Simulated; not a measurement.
Reaction (SMILES): CCC(O)CC -> [CH3] (CH3) + [CH2]C(O)CC (the C-C bond at the site shown breaks; other sites are not compared here)
Each molecule is optimised on its own at B3LYP-D3(BJ)/def2-TZVP, one conformer each, not searched for the lowest.
Geometry of the first species:
```
C
H 1 1.0950
O 1 1.4320 2 103.82
H 3 0.9649 1 107.99 2 -180.00
C 1 1.5272 2 108.84 3 118.62
H 5 1.0941 1 108.52 2 67.43
H 5 1.0971 6 106.12 1 -116.35
C 5 1.5250 6 109.98 7 -118.97
H 8 1.0900 5 110.91 6 -179.32
H 8 1.0913 9 108.32 5 122.31
H 8 1.0926 9 107.60 10 116.30
C 1 1.5272 2 108.84 3 -118.62
H 12 1.0941 1 108.52 2 -67.43
H 12 1.0971 13 106.12 1 116.35
C 12 1.5250 13 109.98 14 118.97
H 15 1.0900 12 110.91 13 179.32
H 15 1.0913 16 108.32 12 -122.31
H 15 1.0926 16 107.60 17 -116.30
```

Property: bond dissociation energy (electronic energy difference), in kcal/mol. Valence correlation only, unless marked. Open shells are spin-unrestricted. No spin-orbit coupling. No relativistic terms. Basis-set limits of correlation are two-point, X^-3; Hartree-Fock from the larger set.

| level | program | bond dissociation energy (kcal/mol) |
|---|---|---|
| SVWN5/def2-TZVPD | unnamed code | 112.4 |
| BHLYP/def2-TZVPD | unnamed code | 87.2 |
| PBE-QIDH/def2-TZVPD | unnamed code | ___ |
| CCSD/STO-3G | unnamed code | 112.7 |
| CCSD(T)/CBS(cc-pVTZ,cc-pVQZ) | unnamed code | ___ |

Task: What belongs in the gaps?

Result: 
- PBE-QIDH/def2-TZVPD, bond dissociation energy (kcal/mol): 95.8
- CCSD(T)/CBS(cc-pVTZ,cc-pVQZ), bond dissociation energy (kcal/mol): 96.7
